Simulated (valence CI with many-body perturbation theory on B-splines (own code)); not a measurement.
**Rf XCVIII: calculated level list**

Computed by valence CI with perturbative core correlation (CI+MBPT): five valence electrons over a frozen Dirac-Fock core [He], a basis of 11 s, 11 p, 10 d, 8 f, 5 g, 2 h functions for each j, with the one-electron correlation potential Σ1, the two-electron term Σ2, the three-electron term Σ3, Breit, model QED; selected CI, second order for the rest, scaled by the run's own slope (own B-spline code, finite nucleus).

The last digits are not significant, and no measured levels were compared; by estimate large intervals hold to a few tenths of a per cent, small ones and those within an open d or f shell to about a per cent. Among the levels kept, up to 6800 cm⁻¹ of a level comes from second order outside the variational space, and about a tenth of that is noise between levels of different J, which matters for small intervals.

Levels 46 to 90 of 107, with energies above the lowest level, (2s^2 2p1/2^2 2p3/2) J=3/2. "Leading %" is the weight of the configuration and term that name the level; weights of strongly mixed levels are sums over their largest components and can fall short. In the jj column 3d3/2^4 stands for four electrons in 3d with j = 3/2. Lifetimes count E1, E2, E3, M1 and M2 decay at the calculated energies, and are blank where another channel may lead or the interval is too uncertain; long ones can be off by a factor of two.

```tsv
No.	Configuration	Term	J	E (Ry)	Leading %	g	Lifetime	Leading jj
46	2s2 2p2 3p	2D°	3/2	1959.1	52	1.051	12.6 fs	2s^2 2p1/2 2p3/2 3p3/2 (100 %)
47	2s2 2p2 3p	2F°	7/2	1959.2	66	1.178	12.6 fs	2s^2 2p1/2 2p3/2 3p3/2 (100 %)
48	2s2 2p2 3p	4S°	3/2	1962.3	36	1.415	13.7 fs	2s^2 2p1/2 2p3/2 3p3/2 (100 %)
49	2s2 2p2 3p	2D°	5/2	1962.8	68	1.135	12.8 fs	2s^2 2p1/2 2p3/2 3p3/2 (100 %)
50	2s2 2p2 3p	2P°	1/2	1965.9	88	0.548	10.3 fs	2s^2 2p1/2 2p3/2 3p3/2 (100 %)
51	2s2 2p2 3d	4F	5/2	1970.0	48	0.917	1.31 fs	2s^2 2p1/2 2p3/2 3d3/2 (100 %)
52	2s2 2p2 3d	4F	3/2	1970.2	43	0.910	388 as	2s^2 2p1/2 2p3/2 3d3/2 (100 %)
53	2s2 2p2 3d	2G	7/2	1971.0	58	0.953	2.99 fs	2s^2 2p1/2 2p3/2 3d3/2 (100 %)
54	2s2 2p2 3d	4D	1/2	1971.2	75	0.320	590 as	2s^2 2p1/2 2p3/2 3d3/2 (100 %)
55	2s2 2p2 3d	2D	5/2	1972.5	39	1.086	108 as	2s^2 2p1/2 2p3/2 3d3/2 (100 %)
56	2s2 2p2 3d	2D	3/2	1972.9	48	1.053	114 as	2s^2 2p1/2 2p3/2 3d3/2 (100 %)
57	2s2 2p2 3d	2P	1/2	1974.2	40	1.412	112 as	2s^2 2p1/2 2p3/2 3d3/2 (100 %)
58	2s 2p3 3p	4D	7/2	1998.2	49	1.369	14.1 fs	2s 2p1/2^2 2p3/2 3p3/2 (96 %)
59	2s 2p3 3p	2P	3/2	1999.8	33	1.445	1.10 fs	2s 2p1/2^2 2p3/2 3p3/2 (98 %)
60	2s 2p3 3p	4P	5/2	2001.8	39	1.365	1.03 fs	2s 2p1/2^2 2p3/2 3p3/2 (98 %)
61	2s 2p3 3p	2P	1/2	2002.7	42	1.293	688 as	2s 2p1/2^2 2p3/2 3p3/2 (100 %)
62	2s2 2p2 3d	4D	7/2	2004.1	45	1.278	9.18 fs	2s^2 2p1/2 2p3/2 3d5/2 (96 %)
63	2s2 2p2 3d	2G	9/2	2004.8	66	1.132	364 fs	2s^2 2p1/2 2p3/2 3d5/2 (100 %)
64	2s2 2p2 3d	2P	3/2	2005.6	46	1.297	228 as	2s^2 2p1/2 2p3/2 3d5/2 (98 %)
65	2s2 2p2 3d	2F	5/2	2005.7	43	1.072	205 as	2s^2 2p1/2 2p3/2 3d5/2 (100 %)
66	2s2 2p2 3d	2D	5/2	2007.0	40	1.260	114 as	2s^2 2p1/2 2p3/2 3d5/2 (91 %)
67	2s2 2p2 3d	2F	7/2	2007.6	72	1.103	103 as	2s^2 2p1/2 2p3/2 3d5/2 (100 %)
68	2s2 2p2 3d	2D	3/2	2009.0	58	0.926	152 as	2s^2 2p1/2 2p3/2 3d5/2 (98 %)
69	2s2 2p2 3d	2P	1/2	2009.0	50	1.313	160 as	2s^2 2p1/2 2p3/2 3d5/2 (92 %)
70	2s 2p3 3d	4D°	5/2	2009.9	29	1.184	1.28 fs	2s 2p1/2^2 2p3/2 3d3/2 (100 %)
71	2s 2p3 3p	2D	5/2	2010.4	33	1.241	593 as	2s 2p1/2^2 2p3/2 3p3/2 (94 %)
72	2s 2p3 3d	2F°	7/2	2010.6	29	1.151	2.54 fs	2s 2p1/2^2 2p3/2 3d3/2 (100 %)
73	2s 2p3 3d	4D°	3/2	2010.7	30	1.277	670 as	2s 2p1/2^2 2p3/2 3d3/2 (100 %)
74	2s 2p3 3d	4P°	1/2	2011.7	46	2.057	1.35 fs	2s 2p1/2^2 2p3/2 3d3/2 (100 %)
75	2s 2p3 3p	2P	3/2	2012.5	39	1.208	833 as	2s 2p1/2^2 2p3/2 3p3/2 (97 %)
76	2s 2p3 3p	4P	1/2	2013.3	31	1.665	968 as	2s 2p1/2^2 2p3/2 3p3/2 (92 %)
77	2s 2p3 3d	2D°	3/2	2020.9	41	0.873	642 as	2s 2p1/2^2 2p3/2 3d3/2 (100 %)
78	2s 2p3 3d	2F°	5/2	2021.2	38	0.899	1.01 fs	2s 2p1/2^2 2p3/2 3d3/2 (100 %)
79	2s 2p3 3d	4D°	1/2	2022.4	43	0.593	592 as	2s 2p1/2^2 2p3/2 3d3/2 (100 %)
80	2s 2p3 3d	4F°	9/2	2043.1	52	1.284	422 fs	2s 2p1/2^2 2p3/2 3d5/2 (100 %)
81	2s 2p3 3d	2D°	5/2	2045.9	29	1.284	182 as	2s 2p1/2^2 2p3/2 3d5/2 (100 %)
82	2s 2p3 3d	4D°	7/2	2046.2	41	1.265	122 as	2s 2p1/2^2 2p3/2 3d5/2 (100 %)
83	2s 2p3 3d	2D°	3/2	2047.4	32	1.165	188 as	2s 2p1/2^2 2p3/2 3d5/2 (100 %)
84	2s 2p3 3d	2P°	1/2	2049.5	51	0.815	150 as	2s 2p1/2^2 2p3/2 3d5/2 (100 %)
85	2s 2p3 3d	2F°	7/2	2055.3	37	1.153	433 as	2s 2p1/2^2 2p3/2 3d5/2 (100 %)
86	2s 2p3 3d	2D°	5/2	2057.0	42	1.133	110 as	2s 2p1/2^2 2p3/2 3d5/2 (100 %)
87	2s 2p3 3d	2P°	3/2	2057.4	34	1.241	157 as	2s 2p1/2^2 2p3/2 3d5/2 (100 %)
88	2s2 2p2 5s	4P	1/2	2105.9	45	1.987	1.74 fs	2s^2 2p1/2^2 5s (100 %)
89	2s2 2p2 5p	2P°	1/2	2108.5	48	0.650	2.32 fs	2s^2 2p1/2^2 5p1/2 (100 %)
90	2s2 2p2 5p	2P°	3/2	2141.9	37	1.323	6.42 fs	2s^2 2p1/2^2 5p3/2 (100 %)
```

Run time: the run behind this took 76 s on one thread of Intel Xeon 6975P-C (Granite Rapids). The host was shared, so the time is rough.
